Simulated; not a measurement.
Isoelectronic series with 53 electrons, all held in the configuration [Kr] 4d10 5s2 5p5, which need not be the ground one along the series. All-electron calculation, Dirac Kohn-Sham, PBE, spin-unpolarised, spherical densities, finite nucleus; open shells are shared between the two j in proportion to 2j + 1; Fermi nuclear charge, rms radius of each element as measured or else 0.836 A^(1/3) + 0.57 fm. Program: a radial shooting solver on a logarithmic mesh with Libxc functionals. Total energies (hartree) and orbital eigenvalues (eV):

I: E (hartree) -7118.79068; 5p3/2 -6.7768; 5p1/2 -7.7763; 5s1/2 -17.3846
Ce5+: E (hartree) -8859.5912; 5p3/2 -72.2246; 5p1/2 -75.6712; 5s1/2 -92.6483
Eu10+: E (hartree) -10821.4623; 5p3/2 -172.2181; 5p1/2 -179.7328; 5s1/2 -204.0448
Er15+: E (hartree) -13012.0881; 5p3/2 -302.8975; 5p1/2 -316.6565; 5s1/2 -348.4298
Ta20+: E (hartree) -15441.2180; 5p3/2 -463.1889; 5p1/2 -486.0648; 5s1/2 -525.5216
Pt25+: E (hartree) -18120.7928; 5p3/2 -652.7218; 5p1/2 -688.4506; 5s1/2 -735.8785
Bi30+: E (hartree) -21065.3038; 5p3/2 -871.4229; 5p1/2 -924.8143; 5s1/2 -980.5511
Ra35+: E (hartree) -24292.1986; 5p3/2 -1119.379; 5p1/2 -1196.587; 5s1/2 -1260.997
Np40+: E (hartree) -27824.1780; 5p3/2 -1396.776; 5p1/2 -1505.658; 5s1/2 -1579.158
Cf45+: E (hartree) -31687.7763; 5p3/2 -1703.870; 5p1/2 -1854.466; 5s1/2 -1937.417
Lr50+: E (hartree) -35917.6803; 5p3/2 -2040.968; 5p1/2 -2246.165; 5s1/2 -2338.822
Hs55+: E (hartree) -40559.8817; 5p3/2 -2408.411; 5p1/2 -2684.896; 5s1/2 -2787.306
Og65+: E (hartree) -51327.3880; 5p3/2 -3235.849; 5p1/2 -3727.448; 5s1/2 -3845.890

Cost: 13 timed runs behind this took 0.21 to 0.24 s of wall time each (median 0.22 s), on one thread (processor not recorded).
